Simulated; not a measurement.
Reactions of `C[CH](F)[InH][F]`.

Gas-phase electronic energies from the program, PBE0-D4/def2-TZVP geometries. CBS: MP2 limit from def2 TZ/QZ plus the TZ coupled-cluster correction, frozen cores. This one scheme is used for every species. DFT in def2-TZVPP. Triplets are unrestricted, without spin–orbit coupling. Elements past krypton have def2 core potentials. For I, In, Mo, Se, Sn, Te outer-core shells are correlated without core-valence functions, which leaves a few kJ/mol of doubt a bond. Scalar relativity is left out up to krypton. One conformer a species, not always the lowest. Close contacts that the SMILES don't draw, and that count in the energies: Al···F 2.07 Å in `CC(F)[BH][AlH2]`.

```
                                                                                                         reaction  r2SCAN-D4 (eV)  CCSD/CBS(def2) (eV)  PBE0-D4 (eV)  B2PLYP (eV)  CCSD(T)/CBS(def2) (eV)
                                                                `C[CH](F)[InH][F]` + HCl → `[F][InH][Cl]` + `CCF`           -1.59                -1.62         -1.58        -1.63                   -1.57
                                                                        `C[CH](F)[InH][F]` → `C[CH2][In]([F])[F]`           -1.57                -1.68         -1.53        -1.64                   -1.69
                                                 `C[CH](F)[InH][F]` + `[TeH]CI` → `[F][InH][CH2]I` + `CC(F)[TeH]`           -0.26                -0.28         -0.24        -0.24                   -0.29
`C[CH](F)[InH][F]` + `C[O][Mo]([OH])([F])([F])([F])[Cl]` → `C[O][Mo]([F])([F])([F])([Cl])[O]C` + `F[CH2][InH][F]`            0.36                 0.38          0.37         0.30                    0.37
                                                            `C[CH](F)[InH][F]` + `C=C` → `C=CC(C)F` + `[F][InH2]`           -0.22                -0.19         -0.24        -0.19                   -0.17
                                                                 `C[CH](F)[InH][F]` + H₂ → `C[CH2][InH][F]` + H–F           -1.03                -1.26         -1.14        -1.14                   -1.23
                                                                 `C[CH](F)[InH][F]` + H₂ → `C[CH](F)[InH2]` + H–F            0.80                 0.66          0.63         0.73                    0.70
                                                        `C[CH](F)[InH][F]` → `[CH2]` (triplet) + `F[CH2][InH][F]`            4.43                 4.53          4.61         4.53                    4.66
                                     `C[CH](F)[InH][F]` + `C[Se][BH][AlH2]` → `C[Se][InH][F]` + `CC(F)[BH][AlH2]`           -0.65                -0.64         -0.58        -0.61                   -0.61
                                        `C[CH](F)[InH][F]` + `[F][SnH2][I]` → `[F][InH][I]` + `C[CH](F)[SnH2][F]`           -0.35                -0.36         -0.35        -0.36                   -0.36
```

Largest T1 diagnostic: 0.025, for `C[O][Mo]([OH])([F])([F])([F])[Cl]`.

Wall times of runs on species here (2 to 15 atoms): PBE0-D4/def2-TZVPP single point (25 runs), 0.05 to 5.5 s each on 2 to 4 threads, plus one NVIDIA H100 GPU for 2 of the runs; r2SCAN-D4/def2-TZVPP single point (25 runs), 0.2 to 8.5 s each on 2 to 4 threads, plus one NVIDIA H100 GPU for 2 of the runs; PBE0-D4/def2-TZVP relaxation (25 runs), 0.15 s to 2.2 min each on 2 to 4 threads, plus one NVIDIA H100 GPU for 2 of the runs; CCSD(T)/def2-TZVPP single point (25 runs), 0.1 s to 12 min each on 2 to 4 threads, plus one NVIDIA H100 GPU for 2 of the runs; PBE0-D4/def2-TZVP vibrational analysis (23 runs), 0.15 s to 3.6 min each on 2 to 4 threads, plus one NVIDIA H100 GPU for 2 of the runs. They ran on various AMD EPYC, Arm Neoverse and Intel Xeon processors (where recorded). Some hosts and some GPUs were shared, so the times are rough. The program was a development build.
